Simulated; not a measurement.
Species: Cf IV. Configuration: [Rn] 5f8 6f1 (not the ground configuration).

All-electron calculation, non-relativistic Kohn-Sham, PBE, spin-unpolarised, spherical densities, point nucleus; relativity is left out, which matters for an element this heavy. Program: a radial shooting solver on a logarithmic mesh with Libxc functionals.

Energy parts (eV):
| part | energy |
|---|---|
| total | -811416.02 |
| kinetic | 811264.72 |
| electron-nucleus | -1921648.35 |
| Hartree | 312072.22 |
| exchange-correlation | -13104.61 |

Orbitals (lengths in bohr, moments of r in powers of bohr; <r^-3> diverges for s and p1/2; r(max) is where P^2 peaks):
[
 {"orbital": "1s", "occ.": "2", "eigenvalue (eV)": "-114586.4", "<r^-3>": "-", "<r^2>": "0.0003177", "<r^4>": "2.540e-07", "r(max)": "0.01024"},
 {"orbital": "2s", "occ.": "2", "eigenvalue (eV)": "-20162.03", "<r^-3>": "-", "<r^2>": "0.004855", "<r^4>": "0.00003933", "r(max)": "0.05532"},
 {"orbital": "2p", "occ.": "6", "eigenvalue (eV)": "-19550.67", "<r^-3>": "34280", "<r^2>": "0.003559", "<r^4>": "0.00002428", "r(max)": "0.04278"},
 {"orbital": "3s", "occ.": "2", "eigenvalue (eV)": "-5214.354", "<r^-3>": "-", "<r^2>": "0.02897", "<r^4>": "0.001240", "r(max)": "0.1489"},
 {"orbital": "3p", "occ.": "6", "eigenvalue (eV)": "-4911.099", "<r^-3>": "7868", "<r^2>": "0.02634", "<r^4>": "0.001068", "r(max)": "0.1393"},
 {"orbital": "3d", "occ.": "10", "eigenvalue (eV)": "-4344.487", "<r^-3>": "1442", "<r^2>": "0.01980", "<r^4>": "0.0006723", "r(max)": "0.1083"},
 {"orbital": "4s", "occ.": "2", "eigenvalue (eV)": "-1385.773", "<r^-3>": "-", "<r^2>": "0.1273", "<r^4>": "0.02285", "r(max)": "0.3221"},
 {"orbital": "4p", "occ.": "6", "eigenvalue (eV)": "-1242.549", "<r^-3>": "2097", "<r^2>": "0.1269", "<r^4>": "0.02317", "r(max)": "0.3182"},
 {"orbital": "4d", "occ.": "10", "eigenvalue (eV)": "-974.6415", "<r^-3>": "356.1", "<r^2>": "0.1238", "<r^4>": "0.02325", "r(max)": "0.3047"},
 {"orbital": "4f", "occ.": "14", "eigenvalue (eV)": "-600.8845", "<r^-3>": "95.08", "<r^2>": "0.1121", "<r^4>": "0.02161", "r(max)": "0.2552"},
 {"orbital": "5s", "occ.": "2", "eigenvalue (eV)": "-332.1025", "<r^-3>": "-", "<r^2>": "0.5180", "<r^4>": "0.3735", "r(max)": "0.6506"},
 {"orbital": "5p", "occ.": "6", "eigenvalue (eV)": "-274.2162", "<r^-3>": "530.5", "<r^2>": "0.5582", "<r^4>": "0.4412", "r(max)": "0.6669"},
 {"orbital": "5d", "occ.": "10", "eigenvalue (eV)": "-171.6098", "<r^-3>": "76.93", "<r^2>": "0.6722", "<r^4>": "0.6719", "r(max)": "0.7059"},
 {"orbital": "6s", "occ.": "2", "eigenvalue (eV)": "-71.9384", "<r^-3>": "-", "<r^2>": "2.468", "<r^4>": "8.598", "r(max)": "1.373"},
 {"orbital": "6p", "occ.": "6", "eigenvalue (eV)": "-54.9156", "<r^-3>": "90.30", "<r^2>": "3.006", "<r^4>": "13.04", "r(max)": "1.487"},
 {"orbital": "5f", "occ.": "8", "eigenvalue (eV)": "-50.6170", "<r^-3>": "12.27", "<r^2>": "1.208", "<r^4>": "2.648", "r(max)": "0.8208"},
 {"orbital": "6f", "occ.": "1", "eigenvalue (eV)": "-11.7969", "<r^-3>": "0.4714", "<r^2>": "20.13", "<r^4>": "610.9", "r(max)": "3.757"}
]

The highest occupied level is 6f at -11.797 eV. The density falls to 0.001 e/bohr^3 at r = 4.50 bohr.

Timing: the run behind this took 0.14 s on one thread (processor not recorded).
